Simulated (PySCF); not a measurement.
These are PySCF with PBE-D3(BJ)/def2-TZVP // B3LYP-D3(BJ)/def2-TZVP values and carry that method's errors.

```python
import json, numpy as np
from pyscf import gto, dft
from fastk import lowrank_exchange
atoms = """
C     -1.661421    -0.897125     0.684927
Si    -0.878141     0.788212     0.577404
C      0.634619     1.134920    -0.127214
Si     1.785772    -0.062903    -0.910782
H     -1.009992    -1.653673     0.249056
H     -1.860950    -1.163348     1.725390
H     -2.616947    -0.911486     0.155590
H     -1.704279     1.859712     1.174885
H      0.943501     2.177046    -0.106413
H      1.216136    -1.433524    -0.851144
H      3.108342    -0.095967    -0.232159
H      2.043360     0.258136    -2.339540
"""
def scf(charge, spin, dm0=None):
    mol = gto.M(atom=atoms, basis='def2-tzvp', ecp={}, charge=charge, spin=spin, verbose=4, max_memory=1540)
    mf = dft.KS(mol, xc='pbe').density_fit(auxbasis="def2-universal-jkfit")
    mf.disp = 'd3bj'
    mf.grids.level = 3
    mf.conv_tol = 1e-8
    mf.max_cycle = 60
    mf.kernel(dm0)
    if not mf.converged:
        mf = mf.newton().run(mf.mo_coeff, mf.mo_occ).undo_soscf()
    return mf
mf = scf(0, 0)
lowrank_exchange(mf)  # same exchange matrices as the stock routine, built faster for response steps
e, occ = np.ravel(mf.mo_energy), np.ravel(mf.mo_occ)
ev = 27.211386245988
occupied, empty = np.sort(e[occ > 0]) * ev, np.sort(e[occ == 0]) * ev
print("highest occupied levels (eV):", np.round(occupied[-6:], 3))
print("lowest empty levels (eV):", np.round(empty[:6], 3))
res = dict(converged=bool(mf.converged), energy=mf.e_tot, dispersion=float(mf.get_dispersion()) if mf.do_disp() else 0.0, nlc=bool(mf.do_nlc()), nao=mf.mol.nao, cycles=mf.cycles,
           occupied=occupied[-8:].tolist(), empty=empty[:8].tolist(), dipole=mf.dip_moment().tolist(), s2=float(mf.spin_square()[0]),
           mulliken=mf.mulliken_pop(verbose=3)[1].tolist(), meta_lowdin=mf.mulliken_meta(verbose=3)[1].tolist())
mf.grids = dft.gen_grid.Grids(mf.mol).set(level=1).build()  # coarser grid for the response steps
res["stable_to_uks"] = bool(mf.stability(internal=False, external=True, return_status=True)[3])
json.dump(res, open("result.json", "w"))
```

Output (fastk is a local helper that only speeds up exchange builds; the second block of atomic charges is the meta-Löwdin one):

```
nuclear repulsion = 199.592204877468
number of shells = 80
number of NR pGTOs = 282
number of NR cGTOs = 184
basis = def2-tzvp
ecp = {}

******** <class 'pyscf.df.df_jk.DFRKS'> ********
method = DFRKS
initial guess = minao
damping factor = 0
level_shift factor = 0
DIIS = <class 'pyscf.scf.diis.CDIIS'>
diis_start_cycle = 1
diis_space = 8
diis_damp = 0
SCF conv_tol = 1e-08
SCF conv_tol_grad = None
SCF max_cycles = 60
direct_scf = False
XC library pyscf.dft.libxc version 7.1.2
    S. Lehtola, C. Steigemann, M. J. T. Oliveira, and M. A. L. Marques,  SoftwareX 7, 1–5 (2018)
XC functionals = pbe
    J. P. Perdew, K. Burke, and M. Ernzerhof,  Phys. Rev. Lett. 77, 3865 (1996)
    J. P. Perdew, K. Burke, and M. Ernzerhof,  Phys. Rev. Lett. 78, 1396 (1997)
    J. P. Perdew, K. Burke, and M. Ernzerhof,  Phys. Rev. Lett. 77, 3865 (1996)
    J. P. Perdew, K. Burke, and M. Ernzerhof,  Phys. Rev. Lett. 78, 1396 (1997)
radial grids:
    Treutler-Ahlrichs [JCP 102, 346 (1995); DOI:10.1063/1.469408] (M4) radial grids

becke partition: Becke, JCP 88, 2547 (1988); DOI:10.1063/1.454033
grids dens level: 3
symmetrized grids: False
small_rho_cutoff = 0
Initial guess from minao.
tot grids = 145064
Calc dispersion correction with DFTD3.
Parameters: xc=pbe, version=d3bj, atm=False
init E= -659.540000412132
  HOMO = -0.282631064135003  LUMO = -0.107103274665143  gap/eV = 4.77635
cycle= 1 E= -659.444501810316  delta_E= 0.0955  |g|= 0.765  |ddm|= 2.55
  HOMO = -0.143628389628766  LUMO = 0.00971344418673052  gap/eV = 4.17264
cycle= 2 E= -658.713457655934  delta_E= 0.731  |g|= 1.55  |ddm|= 2.19
  HOMO = -0.219883657293849  LUMO = -0.0627966242225533  gap/eV = 4.27456
cycle= 3 E= -659.560901345817  delta_E= -0.847  |g|= 0.357  |ddm|= 1.94
  HOMO = -0.204285310996671  LUMO = -0.0699866385007439  gap/eV = 3.65445
cycle= 4 E= -659.601682251371  delta_E= -0.0408  |g|= 0.118  |ddm|= 0.35
  HOMO = -0.205040320718993  LUMO = -0.0719870094392689  gap/eV = 3.62057
cycle= 5 E= -659.605000249686  delta_E= -0.00332  |g|= 0.0341  |ddm|= 0.0981
  HOMO = -0.204466307041681  LUMO = -0.0712839197244826  gap/eV = 3.62408
cycle= 6 E= -659.60532512549  delta_E= -0.000325  |g|= 0.00796  |ddm|= 0.0332
  HOMO = -0.204874719352649  LUMO = -0.0715318999421015  gap/eV = 3.62844
cycle= 7 E= -659.605344893577  delta_E= -1.98e-05  |g|= 0.0019  |ddm|= 0.0093
  HOMO = -0.204688032520764  LUMO = -0.0713347457723401  gap/eV = 3.62873
cycle= 8 E= -659.605346042576  delta_E= -1.15e-06  |g|= 0.000664  |ddm|= 0.00272
  HOMO = -0.204754275178079  LUMO = -0.0714095425394312  gap/eV = 3.62849
cycle= 9 E= -659.605346183164  delta_E= -1.41e-07  |g|= 0.000163  |ddm|= 0.000794
  HOMO = -0.204744491454768  LUMO = -0.0714008476050623  gap/eV = 3.62847
cycle= 10 E= -659.60534619189  delta_E= -8.73e-09  |g|= 1.97e-05  |ddm|= 0.000164
  HOMO = -0.204745347091201  LUMO = -0.0714024402531805  gap/eV = 3.62845
Extra cycle  E= -659.605346191811  delta_E= 7.91e-11  |g|= 2.38e-05  |ddm|= 3.84e-05
converged SCF energy = -659.605346191811
highest occupied levels (eV): [-9.312 -8.382 -8.093 -7.775 -7.632 -5.571]
lowest empty levels (eV): [-1.943 -0.302  0.267  0.615  0.914  1.029]
Calc dispersion correction with DFTD3.
Parameters: xc=pbe, version=d3bj, atm=False
Dipole moment(X, Y, Z, Debye): -2.07692, -0.28783,  0.99422
 ** Mulliken atomic charges  **
charge of    0C =     -0.46724
charge of    1Si =      0.21842
charge of    2C =     -0.34460
charge of    3Si =      0.14675
charge of    4H =      0.15352
charge of    5H =      0.14642
charge of    6H =      0.14667
charge of    7H =     -0.00424
charge of    8H =      0.12874
charge of    9H =     -0.05202
charge of   10H =     -0.03623
charge of   11H =     -0.03617
 ** Mulliken atomic charges  **
charge of    0C =     -0.59967
charge of    1Si =      0.62142
charge of    2C =     -0.70483
charge of    3Si =      0.44503
charge of    4H =      0.15067
charge of    5H =      0.14650
charge of    6H =      0.14671
charge of    7H =     -0.07572
charge of    8H =      0.15520
charge of    9H =     -0.09967
charge of   10H =     -0.09287
charge of   11H =     -0.09276
tot grids = 42960
rhf_real2complex: lowest eigs of H = [0.59862913 0.5986866  0.59883162]
<class 'pyscf.df.df_jk.DFRKS'> wavefunction is stable in the real -> complex stability analysis
rhf_external: lowest eigs of H = [0.07170215 0.15643156 0.18820795]
<class 'pyscf.df.df_jk.DFRKS'> wavefunction is stable in the RHF/RKS -> UHF/UKS stability analysis
```

Cost: very roughly 70 core-seconds.
